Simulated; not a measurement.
Correlation energies from several functionals, in hartree. Species: Cd+ [Kr] 4d10 5s1; Mc [Rn] 5f14 6d10 7s2 7p3; H 1s1; Rg [Rn] 5f14 6d10 7s1. Method: non-relativistic Kohn-Sham, exchange-only B88, spin-polarised, spherical densities, point nucleus; computed with a radial shooting solver on a logarithmic mesh with Libxc functionals. Every spin shell is full or empty, so the densities are truly spherical. Functionals are evaluated on that one density, not self-consistently.

functional      Cd+       Mc           H       Rg
PW92        -4.5053  -12.515   -0.021969  -12.083
PZ          -4.5027  -12.532   -0.022110  -12.100
Wigner      -2.5016  -6.1762           0  -6.0188
PBE         -2.5073  -7.6150  -0.0056752  -7.3456
LYP         -2.3915  -6.3885           0  -6.1959
P86         -2.8383  -8.5129  -0.0023473  -8.2080
PW91        -2.7093  -8.1333  -0.0062942  -7.8450
OP (B88)    -2.3238  -6.3036           0  -6.1154
TPSS        -2.5080  -7.6069           0  -7.3389
revTPSS     -2.5377  -7.6597           0  -7.3894
SCAN        -2.5041  -7.6669           0  -7.3992

Cost: 4 timed runs behind this needed 0.09 to 0.54 s of wall time each, on one thread (processor not recorded).
